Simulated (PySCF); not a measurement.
Scan of H₂Cl (cation, charge +1), singlet: map of symmetric stretch and bend. Scanned: Cl-H bond length and H-Cl-H angle.

Calculation: restricted LDA (SVWN5)/6-31G*, spherical d (PySCF 2.14.0).

Energy in mEh above the lowest grid point; x is the Cl-H bond length (Å), y the H-Cl-H angle (°).

```
|99877899999|
|99877889999|
|99766779999|
|98655567899|
|96433456789|
|95322345689|
|73211234578|
|62100123468|
|62000123467|
|62000123467|
|73100123468|
|84211234578|
```
Scale: ten equal steps from 0.0 (start of '0') to 109.0 (end of '9'), in the order '0123456789'; x runs from 1.11 to 1.77, y from 70.0 (bottom) to 180 (top).

Values above 109 mEh are shown as the top step.

Question: Where are the minima of this surface on the grid?

Answer: Points that lie below all their neighbours on the grid: x = 1.33, y = 97.71 (0.0 mEh).
